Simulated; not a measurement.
Someone meant to run CAM-B3LYP/3-21G on C4H9NaO, singlet, at a GFN2-xTB geometry (such geometries of metal compounds can be far from the true shape).

Input for the program:
Input:
```yaml
crystal:
  periodic: [false, false, false]
  atoms:
    - {symbol: Na, position_ang: [1.41416953, 1.64452484, 0.99121953]}
    - {symbol: O, position_ang: [0.00638526, 0.48438095, 0.82645381]}
    - {symbol: C, position_ang: [-0.34210795, -0.36358128, -0.18034111]}
    - {symbol: C, position_ang: [0.75261015, -1.42345878, -0.42643827]}
    - {symbol: C, position_ang: [-1.65128625, -1.09921080, 0.19043998]}
    - {symbol: C, position_ang: [-0.57667651, 0.39883633, -1.50187583]}
    - {symbol: H, position_ang: [0.46412264, -2.11615523, -1.21272031]}
    - {symbol: H, position_ang: [0.92429880, -1.97817725, 0.49249473]}
    - {symbol: H, position_ang: [1.68367264, -0.92366625, -0.71262686]}
    - {symbol: H, position_ang: [-1.49879107, -1.65142879, 1.11299942]}
    - {symbol: H, position_ang: [-1.95379042, -1.78388005, -0.59743711]}
    - {symbol: H, position_ang: [-2.43541732, -0.36628070, 0.35593475]}
    - {symbol: H, position_ang: [0.34667865, 0.90926824, -1.79481754]}
    - {symbol: H, position_ang: [-1.35327420, 1.14432514, -1.35006294]}
    - {symbol: H, position_ang: [-0.87968312, -0.27433875, -2.29951818]}
basis:
  gaussian:
  orbitals: 3-21G.json
hamiltonian:
  xc: cam_b3lyp
```
The basis file holds 3-21G in the JSON format of the Basis Set Exchange.

Output, abridged:

```
Error: YAML parse error: error: line 20 column 11: `gaussian:` is empty; name the basis at `orbitals`, or remove the key
  --> <input>:20:11
   |
18 |     - {symbol: H, position_ang: [-0.87968312, -0.27433875, -2.29951818]}
19 | basis:
20 |   gaussian:
   |           ^ `gaussian:` is empty; name the basis at `orbitals`, or remove the key
21 |   orbitals: 3-21G.json
22 | hamiltonian:
   |
```

Task: Find the mistake and give the fix.

Result: The block under gaussian lost its indent. The program stops before any SCF cycle: `Error: YAML parse error: error: line 20 column 11: 'gaussian:' is empty; name the basis at 'orbitals', or remove the key`. Mend: indent orbitals under gaussian.
Input:
```diff
   gaussian:
-  orbitals: 3-21G.json
+    orbitals: 3-21G.json
 hamiltonian:
```
The mended run converges to -392.94512 Eh.
